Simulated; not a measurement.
Species: Ho IV. Configuration: [Kr] 4d10 4f10 5s2 5p4 5f2 (not the ground configuration). All-electron calculation, scalar-relativistic Kohn-Sham, r2SCAN, spin-polarised, spherical densities, finite nucleus; open shells are filled with parallel spins first (spin-orbit coupling, left out, can overturn this in heavy ions); meta-GGA in the generalised Kohn-Sham scheme; Fermi nuclear charge, rms radius 5.2022 fm. Program: a radial shooting solver on a logarithmic mesh with Libxc functionals.

Unscreened Slater integrals over Kohn-Sham orbitals (eV). They are taken over the spin-up orbitals. Empty in this configuration: 5d.

integral,value
"F0(5f,5f)",6.5289
"F2(5f,5f)",3.4848
"F4(5f,5f)",2.3128
"F6(5f,5f)",1.7064
"F0(5f,4f)",8.6176
"F2(5f,4f)",1.0572
"F4(5f,4f)",0.41476
"F6(5f,4f)",0.25600
"G0(5f,4f)",0.39797
"G2(5f,4f)",0.39157
"G4(5f,4f)",0.28042
"G6(5f,4f)",0.21087
"F0(5f,5p)",8.2605
"F2(5f,5p)",2.0249
"G2(5f,5p)",0.69608
"G4(5f,5p)",0.48610
"F0(5f,5s)",8.3330
"G3(5f,5s)",0.32236
"F0(5f,5d)",8.0296
"F2(5f,5d)",2.8136
"F4(5f,5d)",1.5308
"G1(5f,5d)",2.3232
"G3(5f,5d)",1.4303
"G5(5f,5d)",1.0155
"F0(4f,4f)",33.258
"F2(4f,4f)",15.806
"F4(4f,4f)",9.9139
"F6(4f,4f)",7.1311
"F0(4f,5p)",21.128
"F2(4f,5p)",7.3418
"G2(4f,5p)",3.6796
"G4(4f,5p)",2.8944
"F0(4f,5s)",23.325
"G3(4f,5s)",4.2629
"F0(4f,5d)",16.784
"F2(4f,5d)",4.6004
"F4(4f,5d)",2.3181
"G1(4f,5d)",2.1031
"G3(4f,5d)",1.7809
"G5(4f,5d)",1.3772
"F0(5p,5p)",17.655
"F2(5p,5p)",9.6096
"F0(5p,5s)",18.697
"G1(5p,5s)",12.642
"F0(5p,5d)",14.991
"F2(5p,5d)",7.5624
"G1(5p,5d)",9.0361
"G3(5p,5d)",5.6445
"F0(5s,5s)",20.020
"F0(5s,5d)",15.548
"G2(5s,5d)",5.9947
"F0(5d,5d)",13.349
"F2(5d,5d)",7.0926
"F4(5d,5d)",4.7535

Derived for the open shells (J is the average intra-shell exchange parameter used in DFT+U). 4f: F4/F2 = 0.627, F6/F2 = 0.451, J = (286 F2 + 195 F4 + 250 F6)/6435 = 1.280 eV. 5p: J = F2/5 = 1.922 eV. 5f: F4/F2 = 0.664, F6/F2 = 0.490, J = (286 F2 + 195 F4 + 250 F6)/6435 = 0.2913 eV.

The calculation behind this took 0.35 s of wall time on one thread (processor not recorded).
